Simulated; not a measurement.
`N#C[SiH2]CF` + HCl → `N#C[SiH2]Cl` + `CF` at 600 K and 1 bar (ligand exchange at the Si–C bond).

Calculated with an electronic-structure code (gas phase, PBE0-D4/def2-TZVP geometries, no zero-point term in ΔE). CCSD(T)/CBS is the MP2 limit (def2-TZVPP, def2-QZVPP) plus CCSD(T) − MP2 in def2-TZVPP, frozen cores. This one scheme is used for every species. Each species was taken in one conformer, which may not be the lowest.

```
      species  CCSD(T)/CBS energy (Eh)  H − E (kJ/mol)  S (J/(mol·K))
`N#C[SiH2]CF`               -522.05904           201.2          418.8
          HCl               -460.38127            35.4          207.2
`N#C[SiH2]Cl`               -842.84721           114.3          369.0
         `CF`               -139.63461           127.6          254.6
```

H − E and S are ideal-gas, rigid-rotor, harmonic terms from PBE0-D4/def2-TZVP, for one conformer and one mirror image of each species. 1 Eh = 2625.50 kJ/mol, R = 8.31446 J/(mol·K).

By hand: ΔE, ΔH, ΔS and ΔG.

ΔE = (-842.84721) + (-139.63461) − (-522.05904) − (-460.38127) = -0.04151 Eh = -109.0 kJ/mol. Δ(H − E) = 114.3 + 127.6 − 201.2 − 35.4 = 5.3, so ΔH = -103.7 kJ/mol. ΔS = 369.0 + 254.6 − 418.8 − 207.2 = -2.4 J/(mol·K). ΔG = -103.7 − 600 × (-2.4)/1000 = -102.3 kJ/mol.

By hand: the equilibrium constant, and the temperature at which ΔG would vanish if ΔH and ΔS stayed fixed.

log₁₀ K = −ΔG/(RT ln 10) = 8.9. ΔG = 0 at ΔH/ΔS = 43208 K, far beyond where these terms or the molecules hold.

The number of gas molecules stays the same, so ΔS is small and ΔH decides. A doubt of 5 kJ/mol in ΔE shifts log₁₀ K by 0.4 here. Other conformers and mirror images would add mixing entropy, several J/(mol·K) or more a flexible species. These are equilibria of isolated gas molecules and say nothing of rates. Largest T1 diagnostic: 0.013 (customary marks: 0.02 for closed shells, 0.045 for open ones).

Wall-clock times of runs on species here (2 to 9 atoms): PBE0-D4/def2-TZVPP single point (4 runs), 0.2 to 3.9 s each; CCSD(T)/def2-QZVPP single point (2 runs), 0.95 to 16 s each; PBE0-D4/def2-TZVP relaxation (4 runs), 0.65 to 32 s each; CCSD(T)/def2-TZVPP single point (4 runs), 0.25 s to 2.5 min each; MP2/def2-QZVPP single point (2 runs), 11 to 26 s each; PBE0-D4/def2-TZVP vibrational analysis (4 runs), 1.5 s to 2.8 min each. They ran on 2 threads of Arm Neoverse V2 (where recorded). Some hosts were shared with other jobs. The program was a development build.
